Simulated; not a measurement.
Values are calculated unless marked as measured or tabulated.
Lr III, configuration [Rn] 5f14 7s1 (the NIST ground configuration).

Level of theory: non-relativistic Kohn-Sham, PBE, spin-polarised, spherical densities, point nucleus; open shells are filled with parallel spins first (spin-orbit coupling, left out, can overturn this in heavy ions); relativity is left out, which matters for an element this heavy (a radial shooting solver on a logarithmic mesh with Libxc functionals).

Energy parts (eV):
| part | energy |
|---|---|
| total | -913277.14 |
| kinetic | 913113.87 |
| electron-nucleus | -2166032.15 |
| Hartree | 353915.14 |
| exchange-correlation | -14273.99 |

Orbitals (lengths in bohr, moments of r in powers of bohr; r(90%) holds 90 % of the orbital's charge):
| orbital | occ. | eigenvalue (eV) | <r^2> | r(90%) | <r^4> | <1/r> |
|---|---|---|---|---|---|---|
| 1s up | 1 | -127024.9 | 0.0002874 | 0.0261 | 2.078e-07 | 102.4 |
| 1s down | 1 | -127024.9 | 0.0002874 | 0.0261 | 2.078e-07 | 102.4 |
| 2s up | 1 | -22547.83 | 0.004375 | 0.0935 | 0.00003191 | 24.41 |
| 2s down | 1 | -22547.82 | 0.004375 | 0.0935 | 0.00003191 | 24.41 |
| 2p up | 3 | -21899.43 | 0.003203 | 0.0829 | 0.00001965 | 24.46 |
| 2p down | 3 | -21899.42 | 0.003203 | 0.0829 | 0.00001965 | 24.46 |
| 3s up | 1 | -5900.354 | 0.02591 | 0.219 | 0.0009905 | 9.710 |
| 3s down | 1 | -5900.351 | 0.02591 | 0.219 | 0.0009905 | 9.710 |
| 3p up | 3 | -5574.964 | 0.02350 | 0.212 | 0.0008491 | 9.683 |
| 3p down | 3 | -5574.961 | 0.02350 | 0.212 | 0.0008491 | 9.683 |
| 3d up | 5 | -4966.855 | 0.01759 | 0.189 | 0.0005288 | 9.648 |
| 3d down | 5 | -4966.852 | 0.01759 | 0.189 | 0.0005288 | 9.648 |
| 4s up | 1 | -1582.680 | 0.1119 | 0.448 | 0.01761 | 4.500 |
| 4s down | 1 | -1582.674 | 0.1119 | 0.448 | 0.01761 | 4.500 |
| 4p up | 3 | -1426.316 | 0.1110 | 0.449 | 0.01767 | 4.430 |
| 4p down | 3 | -1426.309 | 0.1110 | 0.449 | 0.01767 | 4.430 |
| 4d up | 5 | -1133.113 | 0.1071 | 0.449 | 0.01728 | 4.297 |
| 4d down | 5 | -1133.106 | 0.1071 | 0.449 | 0.01728 | 4.297 |
| 4f up | 7 | -721.9464 | 0.09433 | 0.435 | 0.01509 | 4.099 |
| 4f down | 7 | -721.9406 | 0.09433 | 0.435 | 0.01509 | 4.099 |
| 5s up | 1 | -359.5044 | 0.4469 | 0.889 | 0.2782 | 2.159 |
| 5s down | 1 | -359.4936 | 0.4469 | 0.889 | 0.2782 | 2.159 |
| 5p up | 3 | -294.5794 | 0.4784 | 0.926 | 0.3245 | 2.071 |
| 5p down | 3 | -294.5676 | 0.4784 | 0.926 | 0.3244 | 2.072 |
| 5d up | 5 | -178.5618 | 0.5669 | 1.02 | 0.4796 | 1.876 |
| 5d down | 5 | -178.5462 | 0.5668 | 1.02 | 0.4794 | 1.876 |
| 5f up | 7 | -38.9421 | 1.012 | 1.44 | 1.974 | 1.427 |
| 5f down | 7 | -38.9048 | 1.010 | 1.43 | 1.955 | 1.428 |
| 6s up | 1 | -60.8287 | 2.300 | 2.04 | 7.648 | 0.8960 |
| 6s down | 1 | -60.7282 | 2.292 | 2.04 | 7.576 | 0.8971 |
| 6p up | 3 | -42.8280 | 2.903 | 2.32 | 12.63 | 0.7939 |
| 6p down | 3 | -42.6749 | 2.880 | 2.31 | 12.38 | 0.7963 |
| 7s up | 1 | -15.6189 | 13.80 | 5.00 | 269.9 | 0.3520 |
| 7s down | 0 | -14.5991 | 13.16 | 4.86 | 245.2 | 0.3614 |

The highest occupied level is 7s up at -15.619 eV. Virial ratio -V/T = 2.00018. The density falls to 0.001 e/bohr^3 at r = 4.35 bohr.

Run time: the run behind this took 0.38 s of wall time on one thread (processor not recorded).
